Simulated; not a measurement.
Gas-phase electronic energies from the program, PBE0-D4/def2-TZVP geometries. CBS: MP2 limit from def2 TZ/QZ plus the TZ coupled-cluster correction, frozen cores. DFT in def2-TZVPP. def2 core potentials past Kr. For I, In outer-core shells are correlated without core-valence functions, which leaves a few kJ/mol of doubt a bond. Each species was taken in one conformer, which may not be the lowest.

`CC[O][InH][Cl]` + HI → `[Cl][InH][I]` + `CCO`  (ligand exchange at the In–O bond)

`CC[O][InH][Cl]`:

Cartesian coordinates in Å:
```
C -1.086 -0.987 -0.231
C -0.704 0.438 -0.566
O 0.664 0.559 -0.887
In 2.071 0.662 0.482
Cl 1.125 0.818 2.610
H -0.810 -1.659 -1.046
H -2.164 -1.071 -0.063
H -0.581 -1.319 0.682
H -1.265 0.776 -1.446
H -0.984 1.098 0.266
H 3.735 0.684 0.197
```

HI:

```xyz
2

I    -0.093   -0.079    0.796
H     0.093    0.079   -0.796
```

`[Cl][InH][I]`:

Cartesian coordinates in Å:
```
Cl -0.409 -1.884 1.124
In -0.231 0.118 -0.035
I 2.248 0.711 -0.715
H -1.608 1.056 -0.374
```

`CCO`:

Z-matrix (Å, degrees):
```
C
C 1 1.513
H 1 1.092 2 110.6
H 1 1.093 2 110.8 3 120.4
H 1 1.095 2 111.1 3 -120.1
O 2 1.413 1 112.9 3 56.8
H 2 1.099 1 110.2 3 -178.8
H 2 1.093 1 110.3 3 -60.9
H 6 0.961 2 108.2 1 58.8
```

| level | ΔE (kJ/mol) |
| --- | --- |
| BLYP-D4 | -97.3 |
| r2SCANh | -116.4 |
| CCSD/def2-TZVPP | -109.1 |
| CCSD/CBS(def2) | -115.8 |

What does CCSD(T)/CBS give? (Estimate.)

The calculation gave: -111.2 kJ/mol. The listed levels differ from it by 13.9, -5.2, 2.1, -4.6 kJ/mol.

Largest T1 diagnostic among the species: 0.015.

From r2SCAN to r2SCAN0 (25 % exact exchange), in def2-TZVPP and without D4, ΔE moves by −11.2 kJ/mol. In def2-TZVPP, CCSD(T) changes the Hartree–Fock value by +32.9 kJ/mol (the triples alone add +4.6 kJ/mol) and MP2 changes it by +26.7 kJ/mol. Leaving LDA and LC-ωPBE aside and taking each functional with its dispersion term where it has one, the values, not all of them listed here, spread over 24.7 kJ/mol, from BHLYP-D4 to BLYP-D4. LDA lies +6.5 kJ/mol from PBE without D4.

CCSD(T)/CBS has its own doubt, a few kJ/mol and more with outer-core shells, so smaller differences from it don't rank the levels.

Wall times of runs on species here (2 to 11 atoms): BLYP-D4/def2-TZVPP single point (4 runs), 0.3 to 1.9 s each; PBE0-D4/def2-TZVPP single point (4 runs), 0.35 to 2.6 s each; BHLYP-D4/def2-TZVPP single point (4 runs), 0.35 to 3.1 s each; PBE0-D4/def2-TZVP relaxation (4 runs), 2 to 30 s each; CCSD(T)/def2-TZVPP single point (4 runs), 0.8 to 95 s each; PBE0-D4/def2-TZVP vibrational analysis (4 runs), 3.6 s to 2.2 min each. They ran on 2 to 4 threads of Intel Xeon 6975P-C (where recorded). Some hosts were shared, so the times are rough. The program was a development build.
